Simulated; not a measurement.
Results of a calculation; reference values are marked as such.
Bk+, 96 electrons, occupied as [Rn] 5f10 (not the ground configuration). Code: a radial shooting solver on a logarithmic mesh with Libxc functionals. Model: Dirac Kohn-Sham, PBE, spin-unpolarised, spherical densities, point nucleus; open shells fill j = l - 1/2 first.

X-ray form factor f0, the Fourier transform of the density (f0(0) = 96):

| sin(theta)/lambda (1/angstrom) | f0 (electrons) |
|---|---|
| 0.05 | 94.871 |
| 0.1 | 91.803 |
| 0.15 | 87.492 |
| 0.2 | 82.633 |
| 0.25 | 77.732 |
| 0.3 | 73.089 |
| 0.4 | 64.993 |
| 0.5 | 58.406 |
| 0.6 | 52.953 |
| 0.8 | 44.358 |
| 1 | 37.891 |
| 1.25 | 31.662 |
| 1.5 | 26.647 |
| 2 | 19.330 |

Run time: the calculation behind this took 0.23 s (wall time) on one thread (processor not recorded).
